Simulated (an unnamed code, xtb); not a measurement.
One start, two levels: Si8, start arrangement: linear chain.

```xyz
8

Si    -2.3713    -5.0265    -5.2908
Si    -1.6938    -3.5904    -3.7791
Si    -1.0163    -2.1542    -2.2675
Si    -0.3388    -0.7181    -0.7558
Si     0.3388     0.7181     0.7558
Si     1.0163     2.1542     2.2675
Si     1.6938     3.5904     3.7791
Si     2.3713     5.0265     5.2908
```
Charge 0, spin multiplicity 1.

With GFN2-xTB as run in xtb the first stationary point (very flat minimum (lowest mode 9i cm⁻¹)) lies 2.51 kcal/mol below the start; the network of the start is kept, and the end is a linear chain Si–Si–Si–Si–Si–Si–Si–Si; point group D∞h.

What does B3LYP (VWN5)/def2-SVP, restricted as run in the unnamed code give from the same start?

A different structure: the first stationary point (saddle of order 5 or more (227i, 211i, 174i, 89i, 73i, 30i, 14i cm⁻¹; values under 40i may be noise); D∞h, probably held by the symmetry of the start) lies 7.03 kcal/mol below the start; after following imaginary modes down, by way of at least one more saddle, by a further 151.8 kcal/mol, the atoms rearrange to a network that is three-dimensional, 11 bonds (2 Si with 2 neighbours, 6 Si with 3 neighbours); point group C2h.
Distances (Å): Si1–Si2 2.295, Si1–Si3 2.495, Si1–Si4 2.328, Si2–Si3 2.295, Si3–Si4 2.328, Si4–Si5 2.295, Si5–Si6 2.328, Si5–Si8 2.328, Si6–Si7 2.295, Si6–Si8 2.495, Si7–Si8 2.295; angles (°): Si2–Si1–Si3 57.1, Si2–Si1–Si4 114.6, Si3–Si1–Si4 57.6, Si1–Si2–Si3 65.8, Si1–Si3–Si2 57.1, Si1–Si3–Si4 57.6, Si2–Si3–Si4 114.6, Si1–Si4–Si3 64.8, Si1–Si4–Si5 125.3, Si3–Si4–Si5 125.3, Si4–Si5–Si6 125.3, Si4–Si5–Si8 125.3, Si6–Si5–Si8 64.8, Si5–Si6–Si7 114.6 (the first ones only). The multiplicity was held at 1; other spin states were not compared, and one may lie lower.
B3LYP (VWN5): Another start of this set ends 21.0 kcal/mol lower at this level (three-dimensional, 16 bonds (2 Si with 3 neighbours, 4 Si with 4 neighbours, 2 Si with 5 neighbours); C2).
B3LYP (VWN5): At the first point: This linear structure has bending modes that are not degenerate, as happens for one component of a Π or Δ state; one real determinant describes such a state only in part, and the triplet of the same configuration is expected lower. Bonds are judged by distance (1.2 times the sum of covalent radii, 1.32 for bridging hydrogen, 1.5 where pieces are held stiffly; atoms across a flat four-ring of two O, N, S or halogen bridges, and doubly bridged s-block atoms, are not joined).
